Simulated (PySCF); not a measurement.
Geometry (Å), atoms numbered from 1 in this order:
```xyz
17

Ga    0.003    0.001   -0.327
N    -0.003   -0.023    1.852
H    -0.953    0.061    2.214
H     0.542    0.751    2.232
H     0.392   -0.888    2.219
C     1.976    0.021   -0.615
H     2.206   -0.036   -1.693
H     2.479   -0.840   -0.141
H     2.450    0.942   -0.237
C    -0.995    1.705   -0.606
H    -1.027    1.958   -1.678
H    -0.521    2.559   -0.093
H    -2.042    1.641   -0.265
C    -0.980   -1.704   -0.641
H    -1.970   -1.708   -0.154
H    -0.425   -2.589   -0.287
H    -1.162   -1.851   -1.719
```

Geometry: PBE0-D3(BJ)/def2-SVP; GIAO absolute shieldings from PySCF, gas phase, non-relativistic, averaged over equivalent atoms.

At B3LYP/pcSseg-1 (pcSseg-2 on Ga) (191 basis functions, 22 s wall time on 1 thread of an Arm Neoverse V1, shared host):
```csv
atoms,σ (ppm)
Ga1,1292.4
N2,227.3
H3/H4/H5,30.05
H7/H8/H9/H11/H12/H13/H15/H16/H17,31.85
C6/C10/C14,187.0
```

Task: What do these become at PBE0/pcSseg-1 (pcSseg-2 on Ga)?

Result: 
| atoms | σ at PBE0/pcSseg-1 (pcSseg-2 on Ga) | change |
| --- | --- | --- |
| Ga1 | 1324.8 | +32.4 |
| N2 | 232.3 | +5.0 |
| H3/H4/H5 | 29.97 | -0.08 |
| H7/H8/H9/H11/H12/H13/H15/H16/H17 | 31.77 | -0.08 |
| C6/C10/C14 | 192.6 | +5.6 |

The largest change is at Ga1 (Ga bonded to 3 C, N). Cost: 191 basis functions, 32 s wall time on 1 thread of an Arm Neoverse V1, shared host.

Relativistic effects, spin–orbit coupling among them, are left out; they matter for Ga and for the light atoms bonded to it.
